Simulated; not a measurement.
Isolated molecules relaxed with PBE0-D4/def2-TZVP; ΔE leaves out vibrations. CBS: MP2 limit from def2 TZ/QZ plus the TZ coupled-cluster correction, frozen cores. This one scheme is used for every species. Functionals use def2-TZVPP. B3LYP here is the variant with VWN-RPA as its local correlation; programs differ in this. One conformer a species, not always the lowest.

`BB(C)C[SiH3]` + `O[SiH](Cl)Cl` → `[SiH3]O[SiH](Cl)Cl` + `BB(C)C`  (ligand exchange at the Si–C bond)

`BB(C)C[SiH3]`:

Z-matrix (Å, degrees):
```
C
B 1 1.577
H 1 1.094 2 113.1
H 1 1.092 2 115.2 3 -126.3
H 1 1.100 2 106.5 3 116.5
C 2 1.561 1 118.9 3 -31.4
B 2 1.656 1 119.1 3 152.6
Si 6 1.885 2 108.8 1 -86.2
H 6 1.096 2 112.9 1 31.0
H 6 1.095 2 114.7 1 156.7
H 7 1.202 2 121.1 1 -91.0
H 7 1.201 2 123.5 1 87.4
H 8 1.487 6 110.1 2 177.5
H 8 1.487 6 110.6 2 -62.6
H 8 1.487 6 110.8 2 57.6
```

`O[SiH](Cl)Cl`:

Z-matrix (Å, degrees):
```
Si
Cl 1 2.042
Cl 1 2.041 2 107.4
O 1 1.621 2 111.2 3 -121.9
H 1 1.467 2 109.8 3 119.4
H 4 0.959 1 119.4 2 59.9
```

`[SiH3]O[SiH](Cl)Cl`:

```xyz
9

Si    1.079   -0.243   -1.151
O     0.349   -0.324    0.326
Si   -0.910    0.109    1.226
Cl   -0.963    2.137    1.424
Cl   -2.643   -0.498    0.340
H     2.359   -0.981   -1.048
H     1.331    1.175   -1.504
H     0.204   -0.871   -2.170
H    -0.806   -0.504    2.556
```

`BB(C)C`:

Z-matrix (Å, degrees):
```
C
B 1 1.574
H 1 1.092 2 116.2
H 1 1.101 2 105.3 3 -117.4
H 1 1.094 2 112.9 3 127.4
C 2 1.574 1 117.9 3 -157.0
B 2 1.652 1 121.0 3 23.0
H 6 1.101 2 105.3 1 85.5
H 6 1.092 2 116.2 1 -157.1
H 6 1.094 2 112.8 1 -29.7
H 7 1.202 2 122.3 1 86.1
H 7 1.202 2 122.3 1 -93.9
```

Q: Is it downhill or uphill in electronic energy at CCSD(T)/CBS, and by how much? (An estimate is asked.)

A: The calculation gave: Downhill: ΔE = -92.6 kJ/mol.

Q: What do these levels give: PBE-D4, r2SCAN-D4, PBE0-D4, B3LYP-D4, B2PLYP, r2SCAN, B3LYP, HF/def2-TZVPP, SCS-MP2/def2-TZVPP, CCSD/def2-TZVPP, MP2/def2-QZVPP, HF/CBS(def2)? (Estimate.)

A: the program gave: PBE-D4 -77.1, r2SCAN-D4 -89.7, PBE0-D4 -82.7, B3LYP-D4 -96.7, B2PLYP -97.8, r2SCAN -90.0, B3LYP -98.7, HF/def2-TZVPP -118.8, SCS-MP2/def2-TZVPP -98.0, CCSD/def2-TZVPP -95.8, MP2/def2-QZVPP -93.1, HF/CBS(def2) -121.3 kJ/mol.

Largest T1 diagnostic among the species: 0.011.

From PBE to PBE0 (25 % exact exchange), in def2-TZVPP and without D4, ΔE moves by −5.3 kJ/mol. In def2-TZVPP, CCSD(T) changes the Hartree–Fock value by +27.1 kJ/mol (the triples alone add +4.2 kJ/mol) and MP2 changes it by +26.9 kJ/mol.

Wall-clock times of runs on species here (6 to 15 atoms): PBE-D4/def2-TZVPP single point (4 runs), 1.5 to 4.3 s each on 2 to 4 threads; r2SCAN-D4/def2-TZVPP single point (4 runs), 2.3 to 9.5 s each on 2 to 4 threads; B3LYP-D4/def2-TZVPP single point (4 runs), 3.2 to 9 s each on 2 to 4 threads; PBE0-D4/def2-TZVP relaxation (4 runs), 11 to 54 s each on 2 to 4 threads; CCSD(T)/def2-QZVPP single point, 1.9 min on one NVIDIA H100 GPU, with 2 threads; CCSD(T)/def2-TZVPP single point (4 runs), 70 s to 5.7 min each on 2 to 4 threads, plus one NVIDIA H100 GPU for one of the runs. They ran on AMD EPYC 9R45 or Arm Neoverse V2 (where recorded). Some hosts and some GPUs were shared with other jobs. The program was a development build.
